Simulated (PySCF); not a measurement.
Distorted geometries of Ra(NO3)2

Ra(NO3)2 (singlet). PySCF 2.14.0, RKS PBE0, Ra CRENBL with ECP78, O def2-SVP, N def2-SVP; non-relativistic Hamiltonian with scalar-relativistic core potentials where named; density fitting; no spin-orbit coupling. Relaxed geometry:

```xyz
9

Ra    0.0000    0.0000    0.0000
O     0.7631    0.7631    2.4674
O    -0.7631   -0.7631    2.4674
N     0.0000    0.0000    3.1366
O     0.0000    0.0000    4.3329
O     0.7631   -0.7631   -2.4674
O    -0.7631    0.7631   -2.4674
N     0.0000    0.0000   -3.1366
O     0.0000    0.0000   -4.3329
```

Problem. Order these distorted geometries by energy above the relaxed one, lowest first.
A.
```xyz
9

Ra    0.0237   -0.0404   -0.0519
O     0.7019    0.7594    2.4880
O    -0.6825   -0.7782    2.5261
N    -0.0036    0.0192    3.0909
O     0.0189   -0.0242    4.3339
O     0.7751   -0.7260   -2.4408
O    -0.7685    0.7901   -2.4544
N    -0.0180    0.0140   -3.1371
O    -0.0471   -0.0139   -4.3547
```
B.
```xyz
9

Ra    0.0087    0.1198   -0.0045
O     0.6975    0.8438    2.5921
O    -0.7775   -0.6448    2.5826
N    -0.0072   -0.1186    3.1419
O     0.0328   -0.0025    4.2964
O     0.7135   -0.8497   -2.4061
O    -0.6546    0.8058   -2.5344
N    -0.0892   -0.1403   -3.1667
O     0.0760   -0.0135   -4.5014
```
C.
```xyz
9

Ra   -0.1156    0.0654    0.1178
O     0.6708    0.7557    2.4993
O    -0.7585   -0.7053    2.3525
N     0.0081    0.1221    3.1763
O     0.0864   -0.0928    4.4156
O     0.8459   -0.7523   -2.4404
O    -0.8094    0.7440   -2.5264
N     0.0418   -0.0397   -3.2332
O     0.0305   -0.0970   -4.3616
```

Solution. A (0.61 eV), C (1.88 eV), B (3.19 eV).

Problem. Which forces (eV/Å) act in the one that lies 1.88 eV up?

Solution. 
```
Ra   0.22  0.14 -2.96
O    6.15  7.10 -2.51
O   -0.52  0.47  3.83
N   -5.12 -9.23  4.80
O   -0.60  1.50 -4.21
O   -1.44  1.33 -1.63
O    1.76 -1.56 -1.49
N   -0.64  0.53  9.55
O    0.19 -0.29 -5.39
```
Forces carry noise of the integration grid, about 0.01 to 0.03 eV/Å.

Run times: 4 timed runs behind this (inputs of 9 atoms) took 5 to 21 s of wall time each, on 4 threads of Arm Neoverse V2. The hosts were shared, so the times are rough.
